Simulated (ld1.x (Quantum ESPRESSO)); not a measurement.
**PW91 TM dataset for rubidium, scalar-relativistic all-electron reference.**

* Element: rubidium (Rb)
* Generator: ld1.x (Quantum ESPRESSO) 7.5
* Type: norm-conserving Troullier–Martins (Kleinman–Bylander form)
* Functional: PW91
* Relativity: scalar-relativistic
* Frozen core: [Ar] 3d10
* Valence charge: 9
* Reference configuration: 4s2 4p6 4d0.5 5s0.5 5p0
* Partial waves: 4s (bound): rc 1.35 bohr; 4d (bound): rc 4.20 bohr; 4p (bound): rc 2.55 bohr
* Local potential: the p channel
* Core correction: none

Occupied shells without a wave of their own: 5s. They enter only through the test configuration that unscreens the potential.

All-electron outer shells of the reference configuration (PW91, scalar-relativistic, ld1.x):

```csv
shell,level (eV),outermost node (bohr),outermost maximum (bohr)
3p,-225.74,0.19,0.44
3d,-104.87,–,0.39
4s,-32.72,0.62,1.25
4p,-16.77,0.64,1.42
5s,-2.64,1.78,4.22
5p,-1.10,2.19,6.21
4d,-0.39,0.70,6.61
```

Results:

```
Cutoffs needed           : 55 Ry and 100 Ry (the cutoffs (Ry, on a coarse ladder) from which the occupation-weighted sum of valence levels, in a spherical-Bessel basis at the reference potential, stays within 10 and 1 mRy of its value at 400 Ry)
Ghost test               : ghost state, extra bound levels that the all-electron valence spectrum of the same l lacks: d at -35.0 eV; a true bound ghost makes a file unfit for plane-wave use (spherical-Bessel basis up to 400 Ry, 20 bohr box)
Largest excitation error : +95 meV (all-electron minus pseudo) for 4s1 4p6 4d0 5s1 5p0, out of 7 test configurations
```

Generation and tests took about 4.4 s on one core of a shared server CPU.
